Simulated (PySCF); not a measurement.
**Unknown compound**

An unknown has the formula C5H4F5P. Its calculated NMR data are:

¹H NMR (300 MHz, computed): δ 2.58 (m, 1H), 1.73 (m, 3H).

¹³C{¹H} NMR (computed): δ 129.4 (C), 128.3 (C), 105.9 (CH), 83.5 (C), 9.6 (CH3).

How the numbers were obtained: shieldings: GIAO PBE0/pcSseg-1, coordinates at the GFN2-xTB level, in PySCF (in vacuum, one conformer, non-relativistic, rapidly exchanging positions averaged).

Scale: ¹H, ¹³C against TMS (reference shieldings calculated alike).

Problem. What is the structure?

Solution. 
- 5 carbon signals for 5 carbons: no two carbons are equivalent.
- Carbon types of the structure: 3 × C, 1 × CH, 1 × CH3, which accounts for all hydrogens.
- δC 129.4: CF3 carbon; 3 electronegative neighbours deshield it.
- δC 128.3: fully substituted sp3 carbon bonded to 2 F and P; 2 electronegative neighbours deshield it.
- δC 105.9: terminal alkyne carbon.
- δC 83.5: alkyne carbon; sp carbons lie upfield of alkene carbons because the cylindrical π system leaves one tensor component strongly shielded.
- δC 9.6: methyl carbon bonded to P.
- δH 2.58: hydrogen on a terminal alkyne carbon; it lies on the axis of the triple bond, in its shielding cone.
- δH 1.73: hydrogen on a methyl carbon bonded to P.

These data were computed for `C#CP(C)C(F)(F)C(F)(F)F`.

The shifts were computed for this structure.

Splittings by ¹⁹F and ³¹P in the carbon and heteronuclear signals aren't shown, as no couplings were computed. Shifts are as computed. Against solution values, carbons near 30 ppm lie about +3 ppm off and those near 130 ppm about +5 ppm. Of 1211 compounds with measured shifts, 218 miss one by over three times the rms of a fit or turn the order of signals round; such compounds aren't used in these exercises. No couplings were computed; multiplicities are counted from neighbouring protons, with m where these are inequivalent, close in shift, in a saturated or five-membered ring or joined by F or P, and br s for small geminal =CH2 splittings.

The PBE0/pcSseg-1 NMR shielding run behind this (15 atoms in its input) needed 95 s of wall time on one thread (processor not recorded).
